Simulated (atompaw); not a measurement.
# Building the PAW (atompaw) potential for actinium (Ac) (PBEsol, scalar-relativistic).

| Property | Result |
| --- | --- |
| Element | actinium |
| Generator | atompaw 4.2.0.5 |
| Type | PAW |
| Functional | PBEsol |
| Relativity | scalar-relativistic |
| Frozen core | [Xe] 4f14 5d10 6s2 |
| Valence charge | 9 |
| Reference configuration | 5f0 6p6 6d1 7s0.5 7p0 (charge +1.5) |
| Partial waves | 7s (bound): rc 2.85 bohr; 7s channel at 3.45 Ry: rc 2.85 bohr; 6p (bound): rc 2.90 bohr; 7p (bound, empty): rc 2.90 bohr; 6d (bound): rc 2.90 bohr; 6d channel at -0.45 Ry: rc 2.90 bohr; 5f (bound, empty): rc 2.90 bohr; 5f channel at -0.15 Ry: rc 2.20 bohr |
| Local potential | ultrasoft scheme with l = 4 at 0 Ry, radius 2.15 bohr |
| Core correction | smooth core density matched at 1.65 bohr |
| Augmentation charge | sinc compensation charge, radius 2.15 bohr; PAW radius 2.90 bohr; waves and projectors: custom polynom2 7 10 vanderbiltortho |

All-electron outer shells of the reference configuration (PBEsol, scalar-relativistic, ld1.x):

| shell | level (eV) | outermost node (bohr) | outermost maximum (bohr) |
| --- | --- | --- | --- |
| 5d | -89.20 | 0.45 | 0.86 |
| 6s | -49.70 | 0.83 | 1.45 |
| 6p | -29.12 | 0.95 | 1.75 |
| 7s | -11.23 | 1.88 | 3.49 |
| 6d | -10.33 | 1.17 | 2.52 |
| 5f | -8.80 | 0.47 | 1.25 |
| 7p | -7.26 | 2.34 | 4.48 |

(1) Estimate the cutoffs (Ry, on a coarse ladder) from which the occupation-weighted sum of valence levels, in a spherical-Bessel basis at the reference potential, stays within 10 and 1 mRy of its value at 400 Ry.

(2) Does the potential have ghost states?

(3) Is the overlap operator S = 1 + Σ q|β⟩⟨β| positive definite (Bessel basis up to 400 Ry)?

(4) Which valence shell sets the plane-wave cutoff?

Answers

(1) 21 Ry and 45 Ry.

(2) Ghost state, extra bound levels that the all-electron valence spectrum of the same l lacks: s at -83.6 eV. A true bound ghost makes a file unfit for plane-wave use.

(3) Yes: its lowest eigenvalue is 0.33 (s channel).

(4) 6p: its level needs 30 Ry to come within 1 mRy, against 21 Ry for 6d.

Run time: the atompaw run behind this took 7.2 s of wall time on one thread (processor not recorded).
